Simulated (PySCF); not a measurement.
# Vertical excitation energies

C₆H₉Br.
InChI=1S/C6H9Br/c1-5-3-4-6(5,2)7/h3-5H,1-2H3/t5-,6+/m1/s1

Method: PySCF 2.14.0, density-fitted response routines, TDDFT B3LYP/def2-SVPD, vertical, gas phase, core orbitals frozen in the response. Isolated species at its PBE0-D3(BJ)/def2-SVP geometry, gas phase. The B3LYP/def2-SVPD calculation is non-relativistic and has no spin–orbit coupling, an omission that weighs most on bromine.

| state | E (eV) | E (kJ/mol) | λ (nm) | f | \|μ\| (D) | main configurations (H = HOMO, L = LUMO) |
| --- | --- | --- | --- | --- | --- | --- |
| S1 | 5.47 | 528 | 226.7 | 0.027 | 1.14 | H→L (79%), H-2→L (16%) |
| S2 | 5.58 | 538 | 222.3 | 0.0003 | 0.11 | H-1→L (97%) |
| S3 | 6.15 | 593 | 201.7 | 0.063 | 1.65 | H-2→L (69%), H→L+1 (18%) |
| S4 | 6.47 | 624 | 191.6 | 0.051 | 1.44 | H→L+1 (67%), H-2→L+1 (12%) |
| S5 | 6.56 | 633 | 189.0 | 0.0079 | 0.56 | H-1→L+1 (89%) |
| S6 | 6.85 | 661 | 180.9 | 0.028 | 1.03 | H→L+2 (81%), H-2→L+1 (8%) |

The lowest singlet comes at 227 nm (528 kJ/mol) in the ultraviolet; it is weak; its leading configuration is HOMO→LUMO (79%). The strongest level in the table is S3 at 6.15 eV (202 nm, f = 0.063). Löwdin shares by element: HOMO bromine 44%, carbon 44% or more; LUMO carbon 56% or more, bromine 28% (atoms not listed hold the other 17%). Orbital energies (eV): HOMO-3 -8.88, HOMO-2 -7.77, HOMO-1 -7.46, HOMO -7.17, LUMO -0.83, LUMO+1 0.10, LUMO+2 0.56. Weighted by f, the mean energy of these states is 6.26 eV. The oscillator strengths of these states sum to 0.177; summed over the whole spectrum of an exact calculation they would give the number of electrons, 80 (Thomas–Reiche–Kuhn). Only the lowest 6 singlets were computed, as vertical energies without vibronic structure.

Cost: the TDDFT B3LYP/def2-SVPD run behind this (16 atoms in its input) took 52 s (wall time) on one thread (processor not recorded).
